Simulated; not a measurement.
`N=C(O)[SiH3]` + `O[Si]O` → `O[Si]O[SiH3]` + `N=CO`  (ligand exchange at the Si–C bond)

Computed with an electronic-structure code on PBE0-D4/def2-TZVP structures; ΔE is electronic, products minus reactants. CCSD(T)/CBS adds triple-zeta CCSD(T) − MP2 to the extrapolated MP2 energy (def2 sets, frozen cores). This one scheme is used for every species. DFT in def2-TZVPP. Each species was taken in one conformer, which may not be the lowest.

```
           level  ΔE (kcal/mol)
          PBE-D4          -22.5
           BHLYP          -28.9
CCSD(T)/def2-SVP          -26.2
   MP2/CBS(def2)          -26.5
```

Question: What does CCSD(T)/CBS give? (Estimate.)

Answer: the program gave: -25.9 kcal/mol. The listed levels differ from it by 3.4, -3.0, -0.3, -0.6 kcal/mol.

Largest T1 diagnostic among the species: 0.015.

From r2SCAN to r2SCAN0 (25 % exact exchange), in def2-TZVPP and without D4, ΔE moves by −1.1 kcal/mol. Leaving LDA and LC-ωPBE aside and taking each functional with its dispersion term where it has one, the values, not all of them listed here, spread over 6.8 kcal/mol, from BHLYP-D4 to revPBE-D4. In def2-TZVPP, CCSD(T) changes the Hartree–Fock value by +5.6 kcal/mol (the triples alone add +0.9 kcal/mol) and MP2 changes it by +5.0 kcal/mol.

CCSD(T)/CBS has its own doubt, a few kJ/mol and more with outer-core shells, so smaller differences from it don't rank the levels.

Wall times of runs on species here (5 to 9 atoms): revPBE-D4/def2-TZVPP single point (4 runs), 0.6 to 2.1 s each; PBE0-D4/def2-TZVP vibrational analysis (4 runs), 16 to 83 s each. They ran on 2 threads of various AMD EPYC, Arm Neoverse and Intel Xeon processors (where recorded). Some hosts were shared with other jobs. The program was a development build.
